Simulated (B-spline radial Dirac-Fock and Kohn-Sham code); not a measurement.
# X-ray scattering factor of Pa⁸⁸⁺

System: the Pa⁸⁸⁺ ion in the configuration 1s2 2s1.

Calculated with a radial B-spline solver, using relativistic Hartree-Fock (Dirac-Fock) wave functions, averaged over the configuration. f₀ is the Fourier transform of the spherical electron density, S the Waller-Hartree incoherent function, and s = sin θ/λ.

```csv
s (Å⁻¹),f₀,S
0,3.000,0.000
0.05,3.000,0.000
0.1,3.000,0.001
0.15,2.999,0.001
0.2,2.999,0.002
0.25,2.998,0.004
0.3,2.997,0.006
0.35,2.996,0.008
0.4,2.995,0.010
0.45,2.994,0.012
0.5,2.992,0.015
0.6,2.989,0.022
0.7,2.985,0.030
0.8,2.980,0.039
0.9,2.975,0.049
1,2.969,0.060
1.1,2.963,0.073
1.2,2.956,0.086
1.4,2.941,0.116
1.6,2.923,0.149
1.8,2.904,0.186
2,2.882,0.225
2.5,2.821,0.334
3,2.750,0.452
3.5,2.673,0.574
4,2.590,0.694
5,2.419,0.916
6,2.250,1.102
```

f₀ starts at the number of electrons, 3. The sum of ⟨r²⟩ over the electrons is 0.004202 bohr².
